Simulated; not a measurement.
SiMe(NMe2)3 (C7H21N3Si). Charge 0, multiplicity 3. Geometry r2SCAN-D4/def2-SVP, that of the neutral singlet; atoms count from 1.

Cartesian coordinates in Å:
```
Si 0.092 0.151 -0.484
C 0.425 0.703 -2.250
H -0.438 0.496 -2.904
H 1.298 0.180 -2.676
H 0.629 1.785 -2.301
N -1.471 0.730 0.023
C -2.372 -0.030 0.857
C -1.874 2.105 -0.167
H -2.461 0.391 1.882
H -2.020 -1.068 0.949
H -3.396 -0.055 0.431
H -1.168 2.632 -0.828
H -2.880 2.176 -0.628
H -1.915 2.671 0.789
N 1.319 0.800 0.569
C 1.053 1.256 1.913
C 2.725 0.708 0.254
H 1.477 0.578 2.686
H -0.033 1.324 2.084
H 1.488 2.261 2.095
H 2.873 0.382 -0.788
H 3.235 1.685 0.373
H 3.261 -0.017 0.905
N 0.117 -1.589 -0.403
C -0.617 -2.408 -1.339
C 0.664 -2.327 0.711
H 0.018 -3.211 -1.765
H -0.993 -1.803 -2.179
H -1.496 -2.904 -0.873
H 1.226 -1.653 1.375
H -0.121 -2.827 1.320
H 1.358 -3.122 0.370
```

The highest occupied level of the charge 0 triplet lies above zero (up to 0.00 eV). By energy differences its removal costs 1.28 eV (vertical, to the charge 1 doublet, at PBE0-D4/def2-SVP); self-interaction error and the lack of diffuse functions both raise the level. At PBE0-D4/def2-SVP a singlet of charge 0 lies 6.07 eV below the triplet at the same geometry.

Q: Estimate the Mulliken populations of the heavy atoms from the PBE0/def2-SVP orbitals of the program.

A: 
| atom | charge (e) | spin (α − β) |
| --- | --- | --- |
| Si1 | 0.69 | 0.06 |
| C2 | -0.20 | -0.03 |
| N6 | -0.47 | 0.28 |
| C7 | 0.16 | -0.09 |
| C8 | 0.13 | -0.06 |
| N15 | -0.47 | 0.27 |
| C16 | 0.16 | -0.09 |
| C17 | 0.13 | -0.06 |
| N24 | -0.47 | 0.27 |
| C25 | 0.13 | -0.06 |
| C26 | 0.16 | -0.09 |
Mulliken values and Mayer orders depend strongly on the basis.

Q: Where does the spin sit?

A: Summed by element: Si 0.06, C -0.48, H 1.59, N 0.83, of 2 unpaired in all. Largest on single atoms: N6 0.28, N24 0.27, N15 0.27.

Q: And the Mayer bond orders between bonded heavy atoms (over 0.3)?

A: Si1–C2 1.00 (1.88 Å); Si1–N6 0.99 (1.74 Å); Si1–N15 0.99 (1.74 Å); Si1–N24 0.99 (1.74 Å); N6–C7 0.99 (1.44 Å); N6–C8 0.99 (1.44 Å); N15–C16 0.99 (1.44 Å); N15–C17 0.99 (1.44 Å); N24–C25 0.99 (1.44 Å); N24–C26 0.99 (1.44 Å).
